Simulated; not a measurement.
Species: H$_{4}$BO$_{3}$Si, SMILES `[O-][SiH2]B(O)O` (charge -1, multiplicity 1).

### Question
Give a relaxed geometry from CAM-B3LYP-D3(BJ)/def2-TZVPD.

### Answer
This is not unique; one that fits is the end point of this relaxation (other conformers can exist; outside a Z-matrix the atoms follow the SMILES, hydrogens last).
Z-matrix (Å, degrees):
```
B
O 1 1.3613
H 2 1.0108 1 102.46
O 1 1.3831 2 118.25 3 -179.99
H 4 0.9653 1 109.23 2 -0.03
O 3 1.7416 2 145.05 1 -0.01
Si 6 1.5865 3 89.18 2 0.01
H 7 1.5149 6 116.96 3 120.08
H 7 1.5149 8 100.95 6 -128.05
```
